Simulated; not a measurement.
Task: The bohrium ion Bh17+ is in [Hg] 5f(5/2: 6, 7/2: 2) 6p(1/2: 2, 3/2: 0). Method: Dirac Kohn-Sham, PBE, spin-unpolarised, spherical densities, finite nucleus; Fermi nuclear charge, rms radius of each element as measured or else 0.836 A^(1/3) + 0.57 fm; computed with a radial shooting solver on a logarithmic mesh with Libxc functionals. Sub-shells are occupied by j as written (lower j first in brackets). One electron is removed from 6s1/2, 5f5/2, 5f7/2, 6p1/2 in turn, with full relaxation. Which removal costs least, and what does each cost?

Result: 5f7/2 374.30 eV; 6p1/2 376.06 eV; 5f5/2 379.83 eV; 6s1/2 413.84 eV. The 5f7/2 electron leaves first.

Cost: 5 timed runs behind this needed 0.17 s of wall time each, on one thread (processor not recorded).
